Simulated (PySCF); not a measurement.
A side-by-side comparison of computed properties.

First species: TiHCl3 (singlet state).
Cartesian coordinates in Å at the PBE0-D3(BJ)/def2-SVP level; atoms count from 1:
```xyz
5
Cl3HTi angstrom
Ti     0.0065   -0.0002   -0.0553
H      0.0703   -0.0058    1.5932
Cl     2.0839    0.0079   -0.6284
Cl    -1.0836    1.8109   -0.4487
Cl    -1.0770   -1.8128   -0.4607
```

Second species: In(OMe2)2H3, C4H15InO2.
SMILES: `[H][In]([H])([H])(<-[O](C)C)<-[O](C)C`

Levels: CAM-B3LYP/def2-SVPD for dipole moment, HOMO energy, LUMO energy, HOMO–LUMO gap and static isotropic polarisability; TDDFT CAM-B3LYP/def2-SVPD for lowest singlet excitation; TDA CAM-B3LYP/def2-SVPD for lowest triplet excitation (Tamm–Dancoff). Geometries: PBE0-D3(BJ)/def2-SVP. Each species is one conformer at its optimised geometry, gas phase (atoms past krypton carry core potentials, spin–orbit coupling is left out). Electronic properties by PySCF.

Which has the higher HOMO–LUMO gap?

The second: 9.14 eV against 8.50 eV, a difference of 0.64 eV.

Which has the higher LUMO energy?

The second: 0.79 eV against -2.54 eV, a difference of 3.33 eV.

Which has the higher static isotropic polarisability?

The second: 107.1 au against 79.6 au, a difference of 27.5 au.

Which has the higher S1 energy?

The second: 6.73 eV against 3.73 eV, a difference of 3.00 eV.

Which has the higher T1 energy?

The second: 6.23 eV against 3.27 eV, a difference of 2.96 eV.

Which has the higher dipole moment?

The second: 0.75 D against 0.01 D, a difference of 0.74 D.

Which has the higher HOMO energy?

The second: -8.35 eV against -11.04 eV, a difference of 2.69 eV.

On the first: The polarisability is 11.79 Å³ as a volume (1 au = 0.148185 Å³), or 1.08 au for each of the 74 electrons. The vertical singlet–triplet gap S1 − T1 is 0.46 eV (TDDFT singlet less Tamm–Dancoff triplet).

On the second: The polarisability is 15.87 Å³ as a volume (1 au = 0.148185 Å³). The 10 singlets span 6.73 to 8.01 eV, and their oscillator strengths add up to 0.68. Atoms past krypton carry effective core potentials; spin–orbit coupling is left out.

Of two timed runs behind this (TDDFT CAM-B3LYP/def2-SVPD; inputs of 5 to 22 atoms), the shorter took 32 s of wall time and the longer 4.3 min, on one thread of AMD EPYC (where recorded). Some hosts were shared with other jobs, which can slow a run.
